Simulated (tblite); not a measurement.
Computed values, GFN2-xTB/tblite, gas phase, harmonic and unscaled. Errors from tens to a few hundred cm⁻¹ against measured bands are possible. Modes of hydrogen on silicon can be 10 to 20 % off. One conformer each. Thermal functions are those of the rigid rotor and harmonic oscillator, without mixing of conformers.

Question: Order these by their ideal-gas entropy at 298.15 K and 1 bar, highest first (cal/(mol K)).
A. `F[C@H](C1=CC=CC[SiH+]1)Cl`
B. `C1NCC[C@@]1(C)N`
C. `C#CCC(F)=C=O`
D. `C#CC(=O)/C=C/F`
E. `CN(N)C1CCC1`
F. `O=S(=O)(Cl)[C@@H](F)CF`

Answer: A (99.1), F (95.6), C (86.8), E (85.9), D (84.7), B (83.4).

```tsv
SMILES	atoms	mass (u)	symmetry number	modes under 300 cm⁻¹	ZPE (kcal/mol)	S translation (cal/(mol K))	S rotation	S vibration	S	Cp
F[C@@H](Cl)C1=CC=CC[SiH+]1	16	161.00	1	6	68.3	41.2	30.0	27.9	99.1	37.5
O=S(=O)(Cl)[C@@H](F)CF	11	163.95	1	6	36.8	41.2	29.1	25.2	95.6	31.5
C#CCC(F)=C=O	10	98.02	1	5	38.4	39.7	27.8	19.3	86.8	26.9
CN(N)C1CCC1	19	100.10	1	5	106.0	39.7	27.5	18.6	85.9	31.2
C#CC(=O)/C=C/F	10	98.02	1	5	38.4	39.7	27.8	17.3	84.7	26.4
C[C@@]1(N)CCNC1	19	100.10	1	4	107.4	39.7	27.2	16.4	83.4	30.8
```

Entropies and Cp are for 298.15 K and 1 bar.

Time and hardware: 4 of the runs behind this (GFN2-xTB harmonic vibrations; inputs of 10 to 16 atoms) needed 0.14 to 0.75 s of wall time each, on one thread of various Arm Neoverse processors. The hosts were shared with other jobs, which can slow a run.
